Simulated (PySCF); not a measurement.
**Atomic charges by several schemes**

Compound: C7H6N2.
Cartesian coordinates in Å at the GFN2-xTB level; atoms count from 1:
```xyz
15
C7H6N2 angstrom
C     -3.466    0.142   -0.095
C     -2.025    0.084   -0.058
C     -0.823    0.036   -0.024
C      0.584   -0.022    0.014
C      1.285   -1.232   -0.047
N      2.603   -1.283   -0.013
C      3.246   -0.133    0.084
N      2.697    1.068    0.153
C      1.379    1.126    0.118
H     -3.878   -0.319    0.802
H     -3.799    1.178   -0.147
H     -3.837   -0.394   -0.968
H      0.765   -2.178   -0.126
H      4.327   -0.177    0.110
H      0.936    2.112    0.175
```

Density: PBE0/pcSseg-1 (PySCF); schemes: Mulliken, IAO, Hirshfeld and ESP-fitted. Geometry: GFN2-xTB; no solvent, vibrations or thermal averaging.

Tabulate the Mulliken, IAO, Hirshfeld and ESP-fitted charges.

In e:

```tsv
atom	environment	Mulliken	IAO	Hirshfeld	ESP-fitted
C1	propargylic carbon	-0.195	-0.438	-0.093	-0.588
C2	alkyne carbon	-0.274	-0.015	-0.029	+0.364
C3	alkyne carbon	+0.296	-0.085	-0.072	-0.572
C4	substituted aromatic carbon	-0.583	-0.067	-0.005	-0.122
C5	aromatic CH next to a ring nitrogen	+0.260	+0.023	+0.039	+0.525
N6	pyridine-type nitrogen	-0.405	-0.293	-0.164	-0.812
C7	aromatic CH next to a ring nitrogen	+0.266	+0.113	+0.080	+0.789
N8	pyridine-type nitrogen	-0.405	-0.293	-0.164	-0.809
C9	aromatic CH next to a ring nitrogen	+0.260	+0.023	+0.039	+0.519
H10	methyl hydrogen	+0.153	+0.177	+0.065	+0.191
H11	methyl hydrogen	+0.152	+0.176	+0.064	+0.190
H12	methyl hydrogen	+0.153	+0.177	+0.064	+0.191
H13	aromatic hydrogen	+0.101	+0.168	+0.060	+0.063
H14	aromatic hydrogen	+0.120	+0.166	+0.057	+0.004
H15	aromatic hydrogen	+0.101	+0.168	+0.060	+0.066
```

Mean size of the charges over all atoms: ESP-fitted 0.387 e, Mulliken 0.248 e, IAO 0.159 e, Hirshfeld 0.070 e. Each set sums to the total charge, 0, to within 0.001 e. The ESP scheme is a least-squares fit of atom-centred charges to the potential on four shells outside the van der Waals surface, with the total charge fixed. The IAO scheme counts the electrons in orthogonalised intrinsic atomic orbitals, a minimal basis polarised so that it spans the occupied orbitals exactly.

Lowest charge. The schemes don't all agree: Mulliken C4 (-0.583); IAO C1 (-0.438); Hirshfeld N6 and N8 (-0.164); ESP-fitted N6 (-0.812).

Highest charge. The schemes don't all agree: Mulliken C3 (+0.296); IAO H10 and H12 (+0.177); Hirshfeld C7 (+0.080); ESP-fitted C7 (+0.789).

How many electrons does the Hirshfeld scheme count on C4?

Z − q = 6 − (-0.005) = 6.005.

How closely do the schemes follow one another over all atoms?

Correlation coefficient and root-mean-square difference: IAO with Hirshfeld 0.91, 0.124 e; Hirshfeld with ESP-fitted 0.85, 0.410 e; IAO with ESP-fitted 0.73, 0.360 e; Mulliken with Hirshfeld 0.67, 0.234 e; Mulliken with IAO 0.63, 0.218 e; Mulliken with ESP-fitted 0.58, 0.390 e.

The PBE0/pcSseg-1 NMR shielding run behind this (15 atoms in its input) needed 25 s on one thread of AMD EPYC 9R14, with a peak memory of 0.77 GiB. The host was shared with other jobs, which can slow a run.
